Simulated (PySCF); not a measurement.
**Two-dimensional NMR puzzle**

Compound of formula C₅H₁₃NSi₂. Correlations simulated from computed shifts and the bond graph:

HSQC (one-bond C–H):
```
  δH     δC
7.30  158.2
5.94  127.3
2.66   42.0
2.13   34.1
1.68   16.6
1.61   16.6
```

COSY cross peaks (H two or three bonds apart, from the bond graph; peaks can be absent where the dihedral angle is near 90°):
```
  δH    δH
7.30  5.94
7.30  1.68
7.30  1.61
5.94  5.16
5.94  4.45
5.16  4.45
5.16  2.13
4.45  2.13
4.31  3.91
4.31  2.13
4.31  1.68
4.31  1.61
3.91  2.13
3.91  1.68
3.91  1.61
1.68  1.61
```

HMBC (two and three bonds, from the bond graph):
```
  δH                  δC
7.30         127.3, 16.6
5.94   158.2, 34.1, 16.6
5.16  158.2, 127.3, 34.1
4.45  158.2, 127.3, 34.1
4.31   158.2, 34.1, 16.6
3.91   158.2, 34.1, 16.6
2.66                34.1
2.13   127.3, 42.0, 16.6
1.68  158.2, 127.3, 34.1
1.61  158.2, 127.3, 34.1
```

Method: GFN2-xTB structure, shielding tensors at PBE0/pcSseg-1 (GIAO), in PySCF (relativity neglected, one conformer, no solvent model, averaged over atoms made equivalent by symmetry, fast rotation or ring inversion).

References, each an isolated molecule treated in the same way: ¹H and ¹³C vs TMS.

Exchangeable hydrogens are left out of these lists.

Which molecule is this?

Answers

SMILES CN[C@H]1[SiH2]C=CC[SiH2]1.

Atom-mapped SMILES (the numbers label the heavy atoms): `[CH3:1][NH:2][C@H:3]1[SiH2:4][CH:5]=[CH:6][CH2:7][SiH2:8]1`. Hydrogens are named by the atom that carries them. Ha(Si4), Ha(C7), Ha(Si8) are cis to N2 on the ring; Hb(Si4), Hb(C7), Hb(Si8) are trans to N2 on the ring.

1. δC 158.2 is C6, an alkene CH (δH 7.30).
2. δC 127.3 is C5, an alkene CH (δH 5.94).
3. δC 42.0 is C1, a methyl carbon bonded to N (δH 2.66).
4. δC 34.1 is C3, an sp3 CH bonded to N and 2 Si (δH 2.13).
5. δC 16.6 is C7, an allylic sp3 CH2 bonded to Si (δH 1.61, 1.68).
6. COSY links 7.30–5.94, 7.30–1.68, 7.30–1.61, 5.94–5.16, 5.94–4.45, 5.16–4.45.

The data come from this structure; uniqueness wasn't tested.

OH and NH positions are those of a molecule without intermolecular hydrogen bonds; in solution they move with solvent, concentration and temperature, and exchange usually removes their couplings. Shifts are as computed. Against solution values, carbons near 30 ppm lie about +3 ppm off and those near 130 ppm about +5 ppm. Of 1211 compounds with measured shifts, 218 miss one by over three times the rms of a fit or turn the order of signals round; such compounds aren't used in these exercises.

The PBE0/pcSseg-1 NMR shielding run behind this (21 atoms in its input) took 47 s of wall time on one thread of Intel Xeon Platinum 8375C, with a peak memory of 1 GiB. The host was shared with other jobs, which can slow a run.
